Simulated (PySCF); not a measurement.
Species: C7H16O.
Atom-mapped SMILES: `[CH3:1][CH:2]([CH3:3])[C@@H:4]([CH3:5])[C@@H:6]([CH3:7])[OH:8]` (hydrogens: H9, H10, H11 on C1; H12 on C2; H13, H14, H15 on C3; H16 on C4; H17, H18, H19 on C5; H20 on C6; H21, H22, H23 on C7; H24 on O8)

The same species was optimised twice, with GFN2-xTB and with PBE0-D3(BJ)/def2-SVP (PySCF), and the same property calculations (PySCF, gas phase) were run on both structures.

```
     coordinate  GFN2-xTB  PBE0-D3(BJ)/def2-SVP  change
      C6–C7 (Å)     1.532                 1.522  -0.010
      C4–C6 (Å)     1.549                 1.542  -0.007
      C4–C5 (Å)     1.531                 1.526  -0.005
      C1–C2 (Å)     1.529                 1.526  -0.003
      C6–O8 (Å)     1.410                 1.411  +0.001
      C2–C4 (Å)     1.545                 1.545   0.000
      C2–C3 (Å)     1.527                 1.527   0.000
   C4–C6–C7 (°)     111.1                 113.0    +1.9
   C3–C2–C4 (°)     113.2                 114.6    +1.4
   C2–C4–C5 (°)     110.7                 111.7    +1.0
   C4–C6–O8 (°)     113.6                 112.8    -0.8
   C1–C2–C3 (°)     110.0                 110.6    +0.6
   C1–C2–C4 (°)     111.5                 112.1    +0.6
   C2–C4–C6 (°)     113.7                 114.2    +0.5
   C5–C4–C6 (°)     111.6                 111.9    +0.3
C1–C2–C4–C5 (°)       165                   168      +3
C2–C4–C6–C7 (°)       155                   160      +5
```

Rotational constants: A = 2545, B = 1408, C = 1341 MHz (GFN2-xTB) against A = 2564, B = 1395, C = 1336 MHz (PBE0-D3(BJ)/def2-SVP). Point groups within 0.08 Å: C1 and C1.

On the GFN2-xTB structure: HOMO (eV) -7.49 [PBE0/pcSseg-1]; LUMO (eV) 1.21 [PBE0/pcSseg-1]; dipole (D) 1.59 [PBE0/pcSseg-1]; GIAO shielding of C1 (ppm) 162.5 [PBE0/pcSseg-1]; GIAO shielding of C2 (ppm) 149.7 [PBE0/pcSseg-1]; GIAO shielding of C3 (ppm) 168.7 [PBE0/pcSseg-1]; GIAO shielding of C4 (ppm) 139.9 [PBE0/pcSseg-1]; GIAO shielding of C5 (ppm) 174.9 [PBE0/pcSseg-1]; GIAO shielding of C6 (ppm) 119.5 [PBE0/pcSseg-1]; GIAO shielding of C7 (ppm) 160.7 [PBE0/pcSseg-1]; GIAO shielding of O8 (ppm) 276.0 [PBE0/pcSseg-1].

Q: What do these properties become on the PBE0-D3(BJ)/def2-SVP structure?

A: 
| property | level | on GFN2-xTB | on PBE0-D3(BJ)/def2-SVP | change |
| --- | --- | --- | --- | --- |
| HOMO (eV) | PBE0/pcSseg-1 | -7.49 | -7.51 | -0.02 |
| LUMO (eV) | PBE0/pcSseg-1 | 1.21 | 1.14 | -0.07 |
| dipole (D) | PBE0/pcSseg-1 | 1.59 | 1.59 | 0.00 |
| energy, GFN2-xTB geometry as zero (kcal/mol) | PBE0/pcSseg-1 | 0.0 | -0.8 | -0.8 |
| GIAO shielding of C1 (ppm) | PBE0/pcSseg-1 | 162.5 | 160.7 | -1.8 |
| GIAO shielding of C2 (ppm) | PBE0/pcSseg-1 | 149.7 | 148.6 | -1.1 |
| GIAO shielding of C3 (ppm) | PBE0/pcSseg-1 | 168.7 | 166.5 | -2.2 |
| GIAO shielding of C4 (ppm) | PBE0/pcSseg-1 | 139.9 | 140.2 | +0.3 |
| GIAO shielding of C5 (ppm) | PBE0/pcSseg-1 | 174.9 | 173.2 | -1.7 |
| GIAO shielding of C6 (ppm) | PBE0/pcSseg-1 | 119.5 | 119.5 | 0.0 |
| GIAO shielding of C7 (ppm) | PBE0/pcSseg-1 | 160.7 | 159.6 | -1.1 |
| GIAO shielding of O8 (ppm) | PBE0/pcSseg-1 | 276.0 | 276.5 | +0.5 |

The heavy atoms differ by 0.084 Å rms after alignment. Among bonds between heavy atoms C6–C7 changes most (-0.010 Å). Changes are differences of the printed values. Neither structure is proved a minimum here.

The values belong to the conformer `[CH3:1][CH:2]([CH3:3])[C@@H:4]([CH3:5])[C@@H:6]([CH3:7])[OH:8]`: C1–C2–C4–C5 168°, C2–C4–C6–C7 160°, H–O8–C6–C4 -65°.

Wall times with 24 atoms in the input: PBE0/pcSseg-1 NMR shielding (2 runs), 41 to 48 s each; PBE0-D3(BJ)/def2-SVP geometry optimisation, 2.5 min. They ran on one thread (processor not recorded). The times give a sense of scale, and aren't a controlled comparison.
